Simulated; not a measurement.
The numbers below are computed, except where a source is named.
The livermorium anion Lv- inside a hard spherical wall (all orbitals vanish at R), configuration held at [Rn] 5f14 6d10 7s2 7p5 and not refilled when levels cross. Level of theory: scalar-relativistic Kohn-Sham, LDA (Slater exchange, Perdew-Wang correlation), spin-polarised, spherical densities, finite nucleus; open shells are filled with parallel spins first (spin-orbit coupling, left out, can overturn this in heavy ions); Fermi nuclear charge, rms radius 6.12 fm (estimated from 0.836 A^(1/3) + 0.57 fm) (a radial shooting solver on a logarithmic mesh with Libxc functionals). Eigenvalues in eV for spin up, with the zero of energy where the potential of the charges vanishes at infinity; a dash marks a level that is unbound or too diffuse for the functional's potential to be trusted. A positive occupied level is held by the wall or, in an anion where self-interaction has pushed it up, behind a barrier. The pressure on the wall is -dE/dV.

R (bohr)  E (hartree)  kinetic (hartree)    e(6p)    e(6d)    e(7s)   e(7p)  e(7d, empty)  e(6f, empty)  pressure (GPa)
20        -51620.6716          70642.309  -88.229  -20.187  -15.517   0.129         2.798         3.304        < 0.0001
15        -51620.6715          70642.310  -88.206  -20.165  -15.495   0.148         3.761         4.770        0.000887
12        -51620.6706          70642.316  -88.116  -20.075  -15.408   0.222         4.717         6.385          0.0115
8         -51620.6496          70642.431  -87.167  -19.140  -14.527   0.984         7.679        11.088           0.682
7         -51620.6189          70642.581  -86.317  -18.310  -13.765   1.691         9.461        13.370            2.27
5         -51620.2991          70643.965  -81.834  -14.019   -9.944   6.030        18.483        21.830            37.5
3.5       -51618.2968          70652.526  -69.874   -3.062    0.582  21.577        46.207        39.634             657
2.5       -51607.8539          70695.213  -40.789   25.157   35.487  74.984        125.36        81.442            9380
1.5       -51485.6606          71116.573   102.80   203.84   330.89  464.66        589.79        322.37          405000

Cost: 9 timed runs behind this took 0.34 to 0.41 s of wall time each (median 0.37 s), on one thread (processor not recorded).
